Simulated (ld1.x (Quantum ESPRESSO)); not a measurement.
Pseudopotential generation for molybdenum (Mo): PAW, PBE, scalar-relativistic.

ld1.x (Quantum ESPRESSO) 7.5 was run on this input:

```
&input
   title='Mo', zed=42., rel=1, dft='PBE', iswitch=3,
   config='[Kr] 4d5 5s0.5 5p0',
   nld=3, rlderiv=4.70, eminld=-3.0, emaxld=5.0, deld=0.02
 /
 &inputp
   pseudotype=3, lpaw=.true., tm=.true., lloc=-1, rcloc=3.10,
   nlcc=.true., rcore=2.40,
   which_augfun='PSQ', rmatch_augfun_nc=.true.,
   file_pseudopw='Mo.UPF', file_wfcaegen='ae.wfc', file_wfcncgen='nc.wfc', file_beta='beta', file_chi='chi', file_wfcusgen='us.wfc'
 /
6
5S  1  0   0.50   0.00  2.00  2.65  0.0
5S  1  0   0.00   0.60  2.00  2.65  0.0
5P  2  1   0.00   0.00  3.90  4.35  0.0
5P  2  1   0.00   0.85  3.90  4.35  0.0
4D  3  2   5.00   0.00  2.10  2.60  0.0
4D  3  2   0.00   1.30  2.10  2.60  0.0
 &test
   configts(1)='4d5 5s0.5 5p0'
 /
```

Command:

```bash
ld1.x < Mo.in > Mo.out
```

Output (shortened: banner, matrices, multipoles, cross overlaps and the repeated all-electron block are left out):

```
[... start of the log left out ...]

       Warning: n=1, l=0 expected 0 nodes, found 1
       Setting wfc to zero for this iteration
       (This warning will only be printed once per wavefunction)

       Zero norm: self consistency problem; state:  2 (l=  0, j=0.0)
       Zero norm: self consistency problem; state:  2 (l=  0, j=0.0)

       Warning: n=3, l=2 expected 0 nodes, found 1
       Setting wfc to zero for this iteration
       (This warning will only be printed once per wavefunction)

       Zero norm: self consistency problem; state:  2 (l=  0, j=0.0)
       Zero norm: self consistency problem; state:  2 (l=  0, j=0.0)
       Zero norm: self consistency problem; state:  2 (l=  0, j=0.0)
       Zero norm: self consistency problem; state:  2 (l=  0, j=0.0)
       Zero norm: self consistency problem; state:  2 (l=  0, j=0.0)
       Zero norm: self consistency problem; state:  2 (l=  0, j=0.0)
       Zero norm: self consistency problem; state:  2 (l=  0, j=0.0)
       Zero norm: self consistency problem; state:  2 (l=  0, j=0.0)
       Zero norm: self consistency problem; state:  2 (l=  0, j=0.0)
       Zero norm: self consistency problem; state:  2 (l=  0, j=0.0)
       Zero norm: self consistency problem; state:  2 (l=  0, j=0.0)
       Zero norm: self consistency problem; state:  2 (l=  0, j=0.0)
       Zero norm: self consistency problem; state:  2 (l=  0, j=0.0)
       Zero norm: self consistency problem; state:  2 (l=  0, j=0.0)
       Zero norm: self consistency problem; state:  2 (l=  0, j=0.0)
       Zero norm: self consistency problem; state:  2 (l=  0, j=0.0)
       Zero norm: self consistency problem; state:  2 (l=  0, j=0.0)

 %%%%%%%%%%%%%%%%%%%%%%%%%%%%%%%%%%%%%%%%%%%%%%%%%%%%%%%%%%%%%%%%%%%%%%%%%%%%%%
     Error in routine run_pseudo (1):
     Errors in PS-KS equation
 %%%%%%%%%%%%%%%%%%%%%%%%%%%%%%%%%%%%%%%%%%%%%%%%%%%%%%%%%%%%%%%%%%%%%%%%%%%%%%

     stopping ...
```

The run stopped because the pseudo-atom solver did not find the valence states with the expected number of nodes, which is the usual sign of a ghost state.

The run took about 0.54 s on one core of a shared server CPU.
